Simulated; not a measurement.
Reactions of `C=C(N)[O][GeH3]`.

Program: an electronic-structure code. Geometries: PBE0-D4/def2-TZVP. ΔE: electronic, gas phase. CCSD(T)/CBS adds triple-zeta CCSD(T) − MP2 to the extrapolated MP2 energy (def2 sets, frozen cores). This one scheme is used for every species. Functionals use def2-TZVPP. B3LYP here is the variant with VWN-RPA as its local correlation; programs differ in this. For As, Ge outer-core shells are correlated without core-valence functions, which leaves a few kJ/mol of doubt a bond. Scalar relativity is left out up to krypton. One conformer a species, not always the lowest.

```csv
reaction,B3LYP-D4 (kcal/mol),HF/CBS(def2) (kcal/mol),B2PLYP (kcal/mol),PBE-D4 (kcal/mol)
`C=C(N)[O][GeH3]` + `BO` → `B[O][GeH3]` + `C=C(N)O`,0.1,-2.3,-0.6,0.1
`C=C(N)[O][GeH3]` + `BC(=C)O` → `BC(=C)[O][GeH3]` + `C=C(N)O`,1.0,0.7,0.9,1.1
`C=C(N)[O][GeH3]` + `C1[SiH2][SiH2]1` → `[GeH3][CH]1[SiH2][SiH2]1` + `C=C(N)O`,4.7,6.5,4.7,2.6
`C=C(N)[O][GeH3]` + CH₃NH₂ → `C=C(N)NC` + `[OH][GeH3]`,-3.7,-3.1,-4.1,-4.2
`C=C(N)[O][GeH3]` + `O[AsH2]` → `O[AsH][GeH3]` + `C=C(N)O`,-3.2,0.3,-2.5,-5.9
`C=C(N)[O][GeH3]` + `CC=N` → `C/C=[N]\[GeH3]` + `C=C(N)O`,7.4,8.7,7.6,6.0
`C=C(N)[O][GeH3]` + `CC(F)F` → `C[C](F)(F)[GeH3]` + `C=C(N)O`,15.0,19.8,15.8,12.3
```

Question: Give the CCSD(T)/CBS values in the same order. (An estimate is asked.)

Answer: the program gave: 0.3, 1.1, 2.4, -4.1, -2.4, 7.3, 14.7 kcal/mol.

Largest T1 diagnostic: 0.014, for `BO`.

Wall-clock times of runs on species here (5 to 13 atoms): PBE-D4/def2-TZVPP single point (17 runs), 0.4 to 13 s each; CCSD(T)/def2-TZVPP single point (17 runs), 2.5 s to 7.1 min each. They ran on 2 to 4 threads of various AMD EPYC, Arm Neoverse and Intel Xeon processors (where recorded). Some hosts were shared with other jobs. The program was a development build.
